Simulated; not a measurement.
The rhenium ion Re3+, 72 electrons, occupied as [Kr] 4d10 4f14 5s1.75 5p6 5d4 6d0.25 (fractional occupations, a model configuration). All-electron calculation, scalar-relativistic Kohn-Sham, SCAN, spin-polarised, spherical densities, finite nucleus; open shells are filled with parallel spins first (spin-orbit coupling, left out, can overturn this in heavy ions); meta-GGA in the generalised Kohn-Sham scheme; Fermi nuclear charge, rms radius 5.3698 fm. Program: a radial shooting solver on a logarithmic mesh with Libxc functionals.

Normalised radial functions P(r) = r R(r), r in bohr:

```
   r/bohr * 5p up (the largest magnitude, 1.06, reaches the edge; | marks zero)
  0.00379                             *
 0.005177                             |*
  0.00713                             |*
  0.00974                             | *
  0.01341                             |  *
  0.01832                             |   *
  0.02503                             |     *
  0.03448                             |      *
   0.0471                             |     *
  0.06486                             |  *
  0.08861                          *  |
    0.122                     *       |
   0.1667                     *       |
   0.2278                             *
   0.3136                             |           *
   0.4285                             |           *
   0.5901                          *  |
   0.8061        *                    |
     1.11  *                          |
    1.517          *                  |
    2.072                     *       |
    2.853                           * |
    3.898                             *
    5.368                             *
    7.334                             *
     10.1                             *
     13.8                             *
```

5p up: eigenvalue -81.621 eV, 3 radial nodes at r = 0.0777, 0.225, 0.560 bohr, <r> = 1.19 bohr, 90 % of the charge inside 1.73 bohr.

The run behind this took 0.26 s (wall time) on one thread (processor not recorded).
